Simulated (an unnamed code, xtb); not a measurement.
One start, two levels: C3H6Cl (intended: SMILES C[C](C)Cl), reference geometry (rough xTB geometry).

```xyz
10

C     -0.1650    -1.1592     0.6160
C      0.4335     0.1429     0.2335
C     -0.0653     0.9739    -0.8903
Cl     1.3482     0.9543     1.4388
H     -1.0196    -1.0358     1.2971
H     -0.5177    -1.6782    -0.2721
H      0.5684    -1.7842     1.1279
H      0.7645     1.4291    -1.4354
H     -0.7029     1.7955    -0.5396
H     -0.6440     0.3616    -1.5758
```
Charge 0, spin multiplicity 2.

With GFN2-xTB in xtb 6.7.1 the first stationary point (minimum) lies 0.84 kJ/mol below the start; the intended bonds are there; point group Cs.

Q: What does PBE-D3(BJ)/def2-TZVP, unrestricted (unnamed code) give from the same start?

A: The same connectivity: the first stationary point (minimum) lies 2.62 kJ/mol below the start; the intended bonds are there; point group Cs.
Distances (Å): C1–C2 1.485, C1–H5 1.110, C1–H6 1.100, C1–H7 1.099, C2–C3 1.485, C2–Cl4 1.737, C3–H8 1.099, C3–H9 1.110, C3–H10 1.100; angles (°): C2–C1–H5 112.1, C2–C1–H6 110.1, C2–C1–H7 111.6, H5–C1–H6 107.2, H5–C1–H7 107.0, H6–C1–H7 108.7, C1–C2–C3 123.0, C1–C2–Cl4 116.1, C3–C2–Cl4 116.1, C2–C3–H8 111.6, C2–C3–H9 112.1, C2–C3–H10 110.1, H8–C3–H9 107.0, H8–C3–H10 108.7 (the first ones only). GFN2-xTB: This xTB method has no spin polarisation; the multiplicity only sets the occupations.
PBE-D3(BJ): <S²> = 0.75. Bonds are judged by distance (1.2 times the sum of covalent radii, 1.32 for bridging hydrogen, 1.5 where pieces are held stiffly; atoms across a flat four-ring of two O, N, S or halogen bridges, and doubly bridged s-block atoms, are not joined).
